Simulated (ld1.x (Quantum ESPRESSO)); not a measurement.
U: PAW pseudisation with PBE, non-relativistic reference atom.

ld1.x (Quantum ESPRESSO) 7.5 was run on this input:

```
&input
   title='U', zed=92., rel=0, dft='PBE', iswitch=3,
   config='[Rn] 5f3 6d1 7s2 7p0',
   nld=4, rlderiv=4.30, eminld=-3.0, emaxld=5.0, deld=0.02
 /
 &inputp
   pseudotype=3, lpaw=.true., tm=.true., lloc=-2, rcloc=2.25,
   nlcc=.true., rcore=0.95,
   which_augfun='PSQ', rmatch_augfun_nc=.true.,
   file_pseudopw='U.UPF', file_wfcaegen='ae.wfc', file_wfcncgen='nc.wfc', file_beta='beta', file_chi='chi', file_wfcusgen='us.wfc'
 /
8
7S  1  0   2.00   0.00  2.85  3.90  0.0
7S  1  0   0.00   0.45  2.85  3.90  0.0
7P  2  1   0.00   0.00  3.65  3.95  0.0
7P  2  1   0.00   0.30  3.65  3.95  0.0
6D  3  2   1.00   0.00  2.75  3.55  0.0
6D  3  2   0.00   2.60  2.75  3.55  0.0
5F  4  3   3.00   0.00  1.30  1.50  0.0
5F  4  3   0.00   2.25  1.30  1.50  0.0
 &test
   configts(1)='5f3 6d1 7s2 7p0'
 /
```

Command:

```bash
ld1.x < U.in > U.out
```

Resulting log (shortened: banner, matrices, multipoles, cross overlaps and the repeated all-electron block are left out):

```
[... start of the log left out ...]
       Zero norm: self consistency problem; state:  2 (l=  2, j=0.0)
       Zero norm: self consistency problem; state:  3 (l=  0, j=0.0)
       Zero norm: self consistency problem; state:  1 (l=  3, j=0.0)
       Zero norm: self consistency problem; state:  2 (l=  2, j=0.0)
       Zero norm: self consistency problem; state:  3 (l=  0, j=0.0)
       Zero norm: self consistency problem; state:  1 (l=  3, j=0.0)
       Zero norm: self consistency problem; state:  2 (l=  2, j=0.0)
       Zero norm: self consistency problem; state:  3 (l=  0, j=0.0)
       Zero norm: self consistency problem; state:  1 (l=  3, j=0.0)
       Zero norm: self consistency problem; state:  2 (l=  2, j=0.0)
       Zero norm: self consistency problem; state:  3 (l=  0, j=0.0)
       Zero norm: self consistency problem; state:  1 (l=  3, j=0.0)
       Zero norm: self consistency problem; state:  2 (l=  2, j=0.0)
       Zero norm: self consistency problem; state:  3 (l=  0, j=0.0)
       Zero norm: self consistency problem; state:  1 (l=  3, j=0.0)
       Zero norm: self consistency problem; state:  2 (l=  2, j=0.0)
       Zero norm: self consistency problem; state:  3 (l=  0, j=0.0)
       Zero norm: self consistency problem; state:  1 (l=  3, j=0.0)
       Zero norm: self consistency problem; state:  2 (l=  2, j=0.0)
       Zero norm: self consistency problem; state:  3 (l=  0, j=0.0)
       Zero norm: self consistency problem; state:  1 (l=  3, j=0.0)
       Zero norm: self consistency problem; state:  2 (l=  2, j=0.0)
       Zero norm: self consistency problem; state:  3 (l=  0, j=0.0)
       Zero norm: self consistency problem; state:  1 (l=  3, j=0.0)
       Zero norm: self consistency problem; state:  2 (l=  2, j=0.0)
       Zero norm: self consistency problem; state:  3 (l=  0, j=0.0)
       Zero norm: self consistency problem; state:  1 (l=  3, j=0.0)
       Zero norm: self consistency problem; state:  2 (l=  2, j=0.0)
       Zero norm: self consistency problem; state:  3 (l=  0, j=0.0)

 %%%%%%%%%%%%%%%%%%%%%%%%%%%%%%%%%%%%%%%%%%%%%%%%%%%%%%%%%%%%%%%%%%%%%%%%%%%%%%
     Error in routine run_pseudo (1):
     Errors in PS-KS equation
 %%%%%%%%%%%%%%%%%%%%%%%%%%%%%%%%%%%%%%%%%%%%%%%%%%%%%%%%%%%%%%%%%%%%%%%%%%%%%%

     stopping ...
```

The run stopped because the pseudo-atom solver did not find the valence states with the expected number of nodes, which is the usual sign of a ghost state.

The run took about 0.85 s on one core of a shared server CPU.
